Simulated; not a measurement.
`C[Se][AlH][F]` + `C#CB(C)F` → `C[Se]B(C)F` + `C#[C][AlH][F]` at 298.15 K and 1 bar (redistribution).

Calculated with an electronic-structure code (gas phase, PBE0-D4/def2-TZVP geometries, no zero-point term in ΔE). CCSD(T)/CBS adds triple-zeta CCSD(T) − MP2 to the extrapolated MP2 energy (def2 sets, frozen cores). For Se outer-core shells are correlated without core-valence functions, which leaves a few kJ/mol of doubt a bond. Scalar relativity is left out up to krypton. Each species was taken in one conformer, which may not be the lowest.

| species | CCSD(T)/CBS energy (Eh) | H − E (kJ/mol) | S (J/(mol·K)) |
| --- | --- | --- | --- |
| `C[Se][AlH][F]` | -2783.08628 | 145.3 | 348.4 |
| `C#CB(C)F` | -241.16581 | 182.1 | 329.1 |
| `C[Se]B(C)F` | -2605.10413 | 236.2 | 369.8 |
| `C#[C][AlH][F]` | -419.13611 | 90.0 | 303.1 |

H − E and S are ideal-gas, rigid-rotor, harmonic terms from PBE0-D4/def2-TZVP, for one conformer and one mirror image of each species. 1 Eh = 2625.50 kJ/mol, R = 8.31446 J/(mol·K).

Q: By hand: ΔE, ΔH, ΔS and ΔG.

A: ΔE = (-2605.10413) + (-419.13611) − (-2783.08628) − (-241.16581) = 0.01185 Eh = 31.1 kJ/mol. Δ(H − E) = 236.2 + 90.0 − 145.3 − 182.1 = -1.2, so ΔH = 29.9 kJ/mol. ΔS = 369.8 + 303.1 − 348.4 − 329.1 = -4.6 J/(mol·K). ΔG = 29.9 − 298.15 × (-4.6)/1000 = 31.3 kJ/mol.

Q: By hand: the equilibrium constant, and the temperature at which ΔG would vanish if ΔH and ΔS stayed fixed.

A: log₁₀ K = −ΔG/(RT ln 10) = -5.5. ΔH and −TΔS have one sign here, so there is no such temperature. One of them is within its doubt of zero, so this could turn.

The number of gas molecules stays the same, so ΔS is small and ΔH decides. A doubt of 5 kJ/mol in ΔE shifts log₁₀ K by 0.9 here. Other conformers and mirror images would add mixing entropy, several J/(mol·K) or more a flexible species. Modes under 60 cm⁻¹, often nearly free rotors, make the harmonic entropy too high. These are equilibria of isolated gas molecules and say nothing of rates. Largest T1 diagnostic: 0.013 (customary marks: 0.02 for closed shells, 0.045 for open ones).

Wall times of runs on species here (6 to 11 atoms): PBE0-D4/def2-TZVP relaxation (4 runs), 14 to 76 s each; PBE0-D4/def2-TZVP vibrational analysis (4 runs), 58 s to 5.4 min each. They ran on 2 to 4 threads (processor not recorded). The program was a development build.
